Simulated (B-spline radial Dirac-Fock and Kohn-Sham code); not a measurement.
**Elastic scattering of 53 keV electrons by the free astatine atom**

These are calculated numbers from a radial B-spline solver; the model is relativistic (Dirac) partial waves in the static field of the Dirac-Fock atom with Furness-McCarthy exchange, without polarisation or absorption potentials.

Input file task.json (cfg lists n, l and occupation; rrms is the nuclear radius in fm):

```json
{"items": [{
  "Z": 85,
  "q": 0,
  "cfg": [[1, 0, 2], [2, 0, 2], [2, 1, 6], [3, 0, 2], [3, 1, 6], [3, 2, 10], [4, 0, 2], [4, 1, 6], [4, 2, 10], [4, 3, 14], [5, 0, 2], [5, 1, 6], [5, 2, 10], [6, 0, 2], [6, 1, 5]],
  "A": 210,
  "rrms": 5.5391,
  "do": "elastic",
  "energies": [[53000.0, 0]],
  "theta": [5, 10, 15, 20, 25, 30, 35, 40, 45, 50, 55, 60, 65, 70, 75, 80, 85, 90, 95, 100, 105, 110, 115, 120, 125, 130, 135, 140, 145, 150, 155, 160, 165, 170, 175]
}]}
```

Run with: `python xray2_run.py task.json out`

| θ (°) | dσ/dΩ (a₀²/sr) | Sherman function |
| --- | --- | --- |
| 5 | 5.69 | 0.000 |
| 10 | 0.667 | 0.000 |
| 15 | 0.186 | -0.001 |
| 20 | 0.0719 | 0.002 |
| 25 | 0.0333 | 0.009 |
| 30 | 0.0179 | 0.022 |
| 35 | 0.0106 | 0.037 |
| 40 | 0.00684 | 0.051 |
| 45 | 0.00468 | 0.060 |
| 50 | 0.00336 | 0.061 |
| 55 | 0.00253 | 0.050 |
| 60 | 0.00197 | 0.028 |
| 65 | 0.00158 | -0.005 |
| 70 | 0.00131 | -0.047 |
| 75 | 0.00110 | -0.096 |
| 80 | 0.000950 | -0.148 |
| 85 | 0.000832 | -0.201 |
| 90 | 0.000741 | -0.251 |
| 95 | 0.000669 | -0.297 |
| 100 | 0.000611 | -0.336 |
| 105 | 0.000565 | -0.367 |
| 110 | 0.000528 | -0.389 |
| 115 | 0.000497 | -0.402 |
| 120 | 0.000473 | -0.405 |
| 125 | 0.000453 | -0.400 |
| 130 | 0.000437 | -0.387 |
| 135 | 0.000423 | -0.367 |
| 140 | 0.000413 | -0.340 |
| 145 | 0.000404 | -0.308 |
| 150 | 0.000397 | -0.271 |
| 155 | 0.000391 | -0.231 |
| 160 | 0.000387 | -0.188 |
| 165 | 0.000384 | -0.143 |
| 170 | 0.000382 | -0.096 |
| 175 | 0.000381 | -0.048 |

The total elastic cross section is 1.33 a₀², the first transport cross section 0.0154 a₀² and the second, weighted with (3/2) sin²θ, 0.0313 a₀². The mean deflection is ⟨1 − cos θ⟩ = 0.0116, and 0.24 % of the collisions scatter beyond 90°.

Phase shifts modulo π (rad) for κ = −1 to −5: -1.252, 0.529, -0.206, -0.687, -1.032.
